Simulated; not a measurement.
All-electron atom: O IV in [He] 2s2 2p(up 0.5, down 0.5) (fractional occupations, a model configuration). Method: scalar-relativistic Kohn-Sham, PBE, spin-polarised, spherical densities, point nucleus; computed with a radial shooting solver on a logarithmic mesh with Libxc functionals.

Radial electron density D(r) = 4 pi r^2 rho(r):

| r (bohr) | D(r) (e/bohr) |
|---|---|
| 0.007665 | 0.2108 |
| 0.009362 | 0.3058 |
| 0.01143 | 0.4409 |
| 0.01397 | 0.6312 |
| 0.01706 | 0.8954 |
| 0.02083 | 1.257 |
| 0.02525 | 1.718 |
| 0.03083 | 2.342 |
| 0.03766 | 3.130 |
| 0.046 | 4.085 |
| 0.05618 | 5.178 |
| 0.06862 | 6.334 |
| 0.08382 | 7.422 |
| 0.1024 | 8.253 |
| 0.125 | 8.614 |
| 0.1527 | 8.330 |
| 0.1865 | 7.357 |
| 0.2278 | 5.864 |
| 0.2761 | 4.297 |
| 0.3372 | 2.989 |
| 0.4118 | 2.363 |
| 0.503 | 2.458 |
| 0.6144 | 2.937 |
| 0.7504 | 3.266 |
| 0.9166 | 3.049 |
| 1.119 | 2.286 |
| 1.367 | 1.335 |
| 1.67 | 0.5879 |
| 2.04 | 0.1866 |
| 2.491 | 0.03995 |
| 3.043 | 0.005318 |

D(r) has 2 maxima, at r = 0.127, 0.775 bohr, and minima at 0.439 bohr, inside which lie 2.13 electrons.

Time and hardware: the calculation behind this took 0.05 s of wall time on one thread (processor not recorded).
